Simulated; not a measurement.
Reactions of `C=C=C(C)S`.

Computed with an electronic-structure code on PBE0-D4/def2-TZVP structures; ΔE is electronic, products minus reactants. CCSD(T)/CBS adds triple-zeta CCSD(T) − MP2 to the extrapolated MP2 energy (def2 sets, frozen cores). This one scheme is used for every species, atoms too. Functionals use def2-TZVPP. No spin–orbit coupling; open shells (•) take unrestricted orbitals. Spin–orbit coupling would lower the free atoms: a little for C, S. def2 core potentials past Kr. Bonds to Te are less sure, by a few kJ/mol each and by 10 to 20 or more in all where they break to atoms, as the def2 sets lack core-valence functions. Each species was taken in one conformer, which may not be the lowest.

```
                                         reaction  B2PLYP (eV)  CCSD(T)/CBS(def2) (eV)
                         `C=C=C(C)S` → `C1=CSCC1`        -1.12                   -1.26
                         `C=C=C(C)S` → `CCC1=CS1`         0.73                    0.65
                         `C=C=C(C)S` → `CC1C=CS1`        -0.35                   -0.49
                           `C=C=C(C)S` → `C#CCCS`         0.18                    0.10
       `C=C=C(C)S` → `[CH2]` (triplet) + `C=C=CS`         4.54                    4.66
                   `C=C=C(C)S` → 4 C• + 6 H• + S•        45.53                   45.84
                `C=C=C(C)S` + H₂ → `C=C=CS` + CH₄        -0.64                   -0.56
         `C=C=C(C)S` + CH₃OH → `C=C=C(C)OC` + H₂S         0.29                    0.31
   `C=C=C(C)S` + `CC[TeH]` → `CC[Te]C` + `C=C=CS`         0.04                    0.02
`C=C=C(C)S` + `O[SiH3]` → `C=C=C(S)O[SiH3]` + CH₄         0.43                    0.47
```

Largest T1 diagnostic: 0.013, for `C=C=C(S)O[SiH3]`.

Wall times of runs on species here (2 to 14 atoms): PBE0-D4/def2-TZVPP single point (16 runs), 0.05 to 4.6 s each; PBE0-D4/def2-TZVP relaxation (16 runs), 0.15 s to 3.7 min each; PBE0-D4/def2-TZVP vibrational analysis (11 runs), 0.15 s to 2.5 min each; CCSD(T)/def2-TZVPP single point (16 runs), 0.1 s to 9.2 min each. They ran on 2 to 4 threads of various AMD EPYC, Arm Neoverse and Intel Xeon processors (where recorded). Some hosts were shared, so the times are rough. The program was a development build.
